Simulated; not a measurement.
# Molecular dynamics of C$_{2}$H$_{9}$NOSi$_{2}$

Input file:

```yaml
crystal:
  periodic: [false, false, false]
  atoms:
    - { symbol: C, position_ang: [-1.753374, 0.634753, 1.62243] }
    - { symbol: "N", position_ang: [-1.169342, -0.476334, 1.310145] }
    - { symbol: Si, position_ang: [-0.960547, -0.783432, -0.475185] }
    - { symbol: O, position_ang: [-1.527782, -2.366228, -0.784814] }
    - { symbol: Si, position_ang: [1.226737, -0.412917, -0.930482] }
    - { symbol: C, position_ang: [1.79988, 1.192196, -0.155633] }
    - { symbol: H, position_ang: [-2.149846, 1.399665, 0.920182] }
    - { symbol: H, position_ang: [-1.899537, 0.894702, 2.688108] }
    - { symbol: H, position_ang: [-1.835376, 0.074589, -1.251696] }
    - { symbol: H, position_ang: [-0.983606, -2.948613, -0.154686] }
    - { symbol: H, position_ang: [1.43124, -0.351599, -2.359588] }
    - { symbol: H, position_ang: [2.033205, -1.499785, -0.424257] }
    - { symbol: H, position_ang: [2.864511, 1.361064, -0.34399] }
    - { symbol: H, position_ang: [1.650498, 1.182823, 0.928203] }
    - { symbol: H, position_ang: [1.25154, 2.048516, -0.559439] }
basis:
  gaussian: { orbitals: STO-3G }
hamiltonian:
  xc: pbe0
  dispersion: d4
md:
  timestep: 1.0
  n_steps: 164
  ensemble: nvt_langevin
  temperature: 700.0
  initial_velocities: maxwell_boltzmann
  seed: 1476
  friction: 0.005
scf:
  lower_state_search: "off"
```

Run as:

```bash
$ dft run input.yaml --threads 1 --pin off --max-ram 2048MiB --backend cpu --events-out ev --progress --plain --runs-dir out
```

It starts from a relaxed structure.

Output, in part (step lines, the closing report, with atoms numbered from 0):

```
md step     0: t =     0.00 fs  T =   653.3 K  F+E_penalty+E_count = -21244.90463719 eV  E_kin = 1.266748 eV  (14 SCF iters)
[... lines left out ...]
Total energy: -21243.85109034 eV, -780.6971279707 hartree
Atom 0 at    -1.403963     1.158912     1.522490 Å, force     1.608604    -0.960540    -1.014615 eV/Å
Atom 1 at    -0.604090     0.153685     1.172191 Å, force    -1.556141     1.558911     2.266697 eV/Å
Atom 2 at    -1.278927    -0.783046    -0.209404 Å, force     2.454496    -1.173739    -0.543700 eV/Å
Atom 3 at    -1.011279    -2.500847     0.015064 Å, force    -0.081911     0.683320     0.131195 eV/Å
Atom 4 at     0.155005     0.138067    -1.771859 Å, force    -1.659513    -0.960019     1.550035 eV/Å
Atom 5 at     1.778981     0.696255    -1.052631 Å, force     0.223568    -0.152136    -0.746795 eV/Å
Atom 6 at    -2.268613     1.413602     0.835453 Å, force     0.150386     0.394460     1.425242 eV/Å
Atom 7 at    -1.122037     1.851661     2.394655 Å, force    -0.576161    -0.822539    -1.358668 eV/Å
Atom 8 at    -2.702803    -0.607750    -0.254814 Å, force    -0.339568    -0.025680    -0.325332 eV/Å
Atom 9 at     0.002901    -2.647210     0.132225 Å, force    -0.689646     0.613189    -0.141679 eV/Å
Atom 10 at    -0.810372     0.864400    -2.509761 Å, force     0.279031     1.341564    -0.671537 eV/Å
Atom 11 at     0.550021    -0.901722    -2.593197 Å, force     0.400591    -1.345057    -1.271268 eV/Å
Atom 12 at     2.488488     0.774387    -1.873111 Å, force     0.099938     0.639703    -0.459623 eV/Å
Atom 13 at     2.203837    -0.162448    -0.517563 Å, force    -0.417488     0.408431     0.779823 eV/Å
Atom 14 at     1.776207     1.631177    -0.492082 Å, force     0.103815    -0.199868     0.380225 eV/Å
Dipole moment:     0.064411     0.245211    -0.294323 e Å
```

The steps, from the saved trajectory:

```csv
time (fs),T (K),potential energy less start (eV)
0.0,653,0.000
5.0,404,0.593
10.0,466,0.570
15.0,379,0.710
20.0,450,0.557
25.0,422,0.788
30.0,513,0.685
35.0,345,1.023
40.0,474,0.804
45.0,443,0.933
50.0,600,0.716
55.0,550,0.813
60.0,553,0.951
65.0,696,0.647
70.0,715,0.731
75.0,686,0.777
80.0,660,0.771
85.0,595,0.924
90.0,692,0.684
95.0,657,0.814
100.0,641,0.921
105.0,603,1.058
110.0,605,1.245
115.0,724,0.924
120.0,637,0.971
125.0,528,1.172
130.0,658,0.957
135.0,686,1.020
140.0,782,0.888
145.0,722,0.956
150.0,792,0.798
155.0,855,0.731
160.0,695,1.109
```

The run went to its last step. A run of 0.16 ps of so small a system gives no equilibrium averages. Limits of this set-up: minimal basis.

The same pairs are bonded in the first frame and the last. Pairs count as bonded within 1.25 times the sum of covalent radii (0.12 Å more for H–H).

Last frame:

```xyz
15
Properties=species:S:1:pos:R:3
C -1.404 1.159 1.522
N -0.604 0.154 1.172
Si -1.279 -0.783 -0.209
O -1.011 -2.501 0.015
Si 0.155 0.138 -1.772
C 1.779 0.696 -1.053
H -2.269 1.414 0.836
H -1.122 1.852 2.395
H -2.703 -0.608 -0.255
H 0.003 -2.647 0.132
H -0.810 0.864 -2.510
H 0.550 -0.902 -2.593
H 2.489 0.774 -1.873
H 2.204 -0.162 -0.518
H 1.776 1.631 -0.492
```

Time of the run: 6.3 min on 1 thread of Arm Neoverse V2, with other jobs on the host, peak memory 0.23 GiB.
